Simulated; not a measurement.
Species: Bk47+. Configuration: [Kr] 4d10 4f4 (the NIST ground configuration).

All-electron calculation, Dirac Kohn-Sham, exchange-only PBE, spin-unpolarised, spherical densities, finite nucleus; open shells fill j = l - 1/2 first; Fermi nuclear charge, rms radius 5.82 fm (estimated from 0.836 A^(1/3) + 0.57 fm). Program: a radial shooting solver on a logarithmic mesh with Libxc functionals.

Energy parts (eV):
total: -837402.89
kinetic: 1065159.79
electron-nucleus: -2084151.70
Hartree: 193490.17
exchange: -11901.15

Orbitals (lengths in bohr, moments of r in powers of bohr):
| orbital | occ. | eigenvalue (eV) | <r^4> |
|---|---|---|---|
| 1s1/2 | 2 | -133823.2 | 1.474e-07 |
| 2s1/2 | 2 | -27218.91 | 0.00001941 |
| 2p1/2 | 2 | -26400.90 | 0.00001088 |
| 2p3/2 | 4 | -21402.87 | 0.00002256 |
| 3s1/2 | 2 | -8525.408 | 0.0006731 |
| 3p1/2 | 2 | -8149.105 | 0.0005626 |
| 3p3/2 | 4 | -6967.609 | 0.0009433 |
| 3d3/2 | 4 | -6376.858 | 0.0005847 |
| 3d5/2 | 6 | -6144.081 | 0.0006749 |
| 4s1/2 | 2 | -3598.051 | 0.01117 |
| 4p1/2 | 2 | -3425.863 | 0.01089 |
| 4p3/2 | 4 | -3067.007 | 0.01636 |
| 4d3/2 | 4 | -2798.095 | 0.01512 |
| 4d5/2 | 6 | -2728.948 | 0.01676 |
| 4f5/2 | 4 | -2397.206 | 0.01233 |
| 4f7/2 | 0 | -2376.215 | 0.01290 |

The highest occupied level is 4f5/2 at -2397.2 eV. For comparison, the ionisation energy in NIST's Atomic Spectra Database is 2410 eV (theoretical). In exact Kohn-Sham theory the highest level is minus the ionisation energy, but local and semilocal functionals leave it too shallow, through self-interaction and a potential that decays too fast; potentials with the right tail come closer. The density falls to 0.001 e/bohr^3 at r = 0.89 bohr. The electron density at the nucleus is 9.436e+06 e/bohr^3.

Beside tabulated values, note that spin-unpolarised runs miss the spin-polarisation part of the exchange energy of open shells.

Timing: the run behind this took 0.12 s of wall time on one thread (processor not recorded).
